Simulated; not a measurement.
Results of a calculation; reference values are marked as such.
Question: The mean radii <r> (bohr) of the occupied orbitals of an atom or ion are listed with their occupations. Level of theory: scalar-relativistic Kohn-Sham, BLYP, spin-polarised, spherical densities, finite nucleus; Fermi nuclear charge, rms radius of each element as measured or else 0.836 A^(1/3) + 0.57 fm (a radial shooting solver on a logarithmic mesh with Libxc functionals).

orbital  occ.      <r>
1s up       1  0.01366
1s down     1  0.01366
2s up       1  0.05733
2s down     1  0.05733
2p up       3  0.05340
2p down     3  0.05340
3s up       1   0.1479
3s down     1   0.1479
3p up       3   0.1521
3p down     3   0.1521
3d up       5   0.1383
3d down     5   0.1383
4s up       1   0.3202
4s down     1   0.3202
4p up       3   0.3448
4p down     3   0.3448
4d up       5   0.3577
4d down     5   0.3577
4f up       7   0.3538
4f down     7   0.3538
5s up       1   0.6634
5s down     1   0.6634
5p up       3   0.7429
5p down     3   0.7425
5d up       5   0.8562
5d down     5   0.8547
6s up       1    1.321
6s down     1    1.318
6p up       1    1.497

Name the element and its charge. Open shells, if any, are filled with parallel spins first.

Answer: Z = 92, uranium, charge +11: U11+ in [Hg] 6p1. The 1s radius gives Z: for a bare nucleus <r> = (2 gamma + 1)/(2Z) with gamma = sqrt(1 - (Z/c)^2), 0.01349 bohr for Z = 92, and screening makes it slightly larger (0.01366 here). The occupations add up to 81, and the charge is Z minus that.

The calculation behind this took 0.34 s on one thread (processor not recorded).
